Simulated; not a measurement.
Molecular dynamics of C2H6SSi2

Input:

```yaml
crystal:
  periodic: [false, false, false]
  atoms:
    - { symbol: C, position_ang: [-0.807507, 2.070565, 0.561249] }
    - { symbol: C, position_ang: [-0.287901, 0.871912, 0.015622] }
    - { symbol: Si, position_ang: [0.260077, -0.757291, 0.833118] }
    - { symbol: Si, position_ang: [0.815427, -1.409655, -1.166355] }
    - { symbol: S, position_ang: [-0.355864, 0.407138, -1.746763] }
    - { symbol: H, position_ang: [-0.788588, 2.269566, 1.634816] }
    - { symbol: H, position_ang: [-1.040905, 2.925281, -0.072036] }
    - { symbol: H, position_ang: [-0.830918, -1.583172, 1.31908] }
    - { symbol: H, position_ang: [1.101726, -0.553745, 1.998184] }
    - { symbol: H, position_ang: [2.166848, -1.453341, -1.690035] }
    - { symbol: H, position_ang: [0.157024, -2.579632, -1.69834] }
basis:
  gaussian: { orbitals: STO-3G }
hamiltonian:
  xc: b3lyp
  dispersion: d4
md:
  timestep: 1.0
  n_steps: 166
  ensemble: nvt_langevin
  temperature: 400.0
  initial_velocities: maxwell_boltzmann
  seed: 503389
  friction: 0.001
scf:
  lower_state_search: "off"
```

Launched with:

```bash
$ dft run input.yaml --threads 1 --pin off --max-ram 2048MiB --backend cpu --events-out ev --progress --plain --runs-dir out
```

It goes on from the last frame of an earlier run, with new velocities.

Output, in part (step lines, the closing report, with atoms numbered from 0):

```
md step     0: t =     0.00 fs  T =   363.6 K  F+E_penalty+E_count = -28434.40299751 eV  E_kin = 0.517040 eV  (13 SCF iters)
[... lines left out ...]
Total energy: -28434.42708024 eV, -1044.9459216519 hartree
Atom 0 at    -0.751037     2.031816     0.536766 Å, force     1.549069    -3.182702    -1.709699 eV/Å
Atom 1 at    -0.383304     0.768747    -0.009690 Å, force    -1.343153     4.736480     1.768854 eV/Å
Atom 2 at    -0.229469    -0.797413     0.967672 Å, force    -0.218067    -1.516258    -1.975173 eV/Å
Atom 3 at     0.500425    -1.537452    -1.133437 Å, force    -0.381242    -0.612136     1.049105 eV/Å
Atom 4 at     0.163581     0.502224    -1.699468 Å, force    -0.356714     0.347600    -0.042994 eV/Å
Atom 5 at    -0.820763     2.183481     1.626212 Å, force    -0.417434    -0.230530    -0.246154 eV/Å
Atom 6 at    -0.756290     2.950572    -0.068593 Å, force    -0.032437    -0.120305     0.039475 eV/Å
Atom 7 at    -1.471071    -1.386417     1.511957 Å, force     0.647832     0.391349    -0.091795 eV/Å
Atom 8 at     0.810698    -0.655489     1.910114 Å, force     0.519372    -0.109598     0.974522 eV/Å
Atom 9 at     1.884304    -1.943283    -1.354408 Å, force    -0.216218     0.029256     0.091486 eV/Å
Atom 10 at    -0.349837    -2.487893    -1.857653 Å, force     0.248992     0.266844     0.142374 eV/Å
Dipole moment:     0.062978    -0.400540     0.159883 e Å
```

The steps, from the saved trajectory:

```csv
time (fs),T (K),potential energy less start (eV)
0.0,364,0.000
5.0,362,-0.031
10.0,231,0.175
15.0,341,0.004
20.0,424,-0.163
25.0,447,-0.201
30.0,317,-0.030
35.0,222,0.088
40.0,313,-0.042
45.0,245,0.040
50.0,337,-0.083
55.0,242,0.046
60.0,323,-0.094
65.0,255,0.011
70.0,281,-0.048
75.0,247,-0.007
80.0,317,-0.141
85.0,404,-0.251
90.0,261,-0.057
95.0,232,-0.022
100.0,173,0.066
105.0,307,-0.116
110.0,288,-0.057
115.0,338,-0.119
120.0,264,-0.010
125.0,381,-0.197
130.0,294,-0.060
135.0,306,-0.076
140.0,308,-0.098
145.0,343,-0.158
150.0,286,-0.076
155.0,242,-0.024
160.0,281,-0.096
165.0,245,-0.027
```

All steps were run. The mean temperature of the second half is 26 % below the set value. A run of 0.17 ps of so small a system gives no equilibrium averages. Limits of this set-up: minimal basis.

The same pairs are bonded in the first frame and the last. Pairs count as bonded within 1.25 times the sum of covalent radii (0.12 Å more for H–H).

Last frame:

```xyz
11
Properties=species:S:1:pos:R:3
C -0.751 2.032 0.537
C -0.383 0.769 -0.010
Si -0.230 -0.797 0.968
Si 0.500 -1.538 -1.133
S 0.164 0.502 -1.700
H -0.821 2.183 1.626
H -0.756 2.951 -0.069
H -1.471 -1.386 1.512
H 0.811 -0.655 1.910
H 1.884 -1.943 -1.354
H -0.350 -2.488 -1.858
```

Time of the run: 4.6 min on 1 thread of Arm Neoverse V2 (shared host), peak memory 0.096 GiB.
